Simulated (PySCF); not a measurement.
Isomers of C3H8Si. Gas-phase values, no solvent. One relaxed conformer stands for each flexible species; it need not be the lowest. Strings in code marks are SMILES.

The four lowest singlet excitations (Tamm–Dancoff). All values below come from PBE-D3(BJ)/def2-TZVP // PBE0-D3(BJ)/def2-TZVP in PySCF 2.14.0. Excitations are Tamm–Dancoff values on a coarser integration grid. The basis has no diffuse functions, so Rydberg states are missing or too high.

```csv
state,energy (eV),wavelength (nm),oscillator strength
S1,4.92,252,0.024
S2,5.81,213,0.336
S3,5.93,209,0.000
S4,6.39,194,0.021
```

**Question.** Say which member gives these states.
A. `C=[Si](C)C`
B. `C=[SiH]CC` (C–Si–C–C torsion 0°)
C. `[SiH3]C1CC1`
D. `C/C=C/[SiH3]`

**Answer.** A, `C=[Si](C)C`
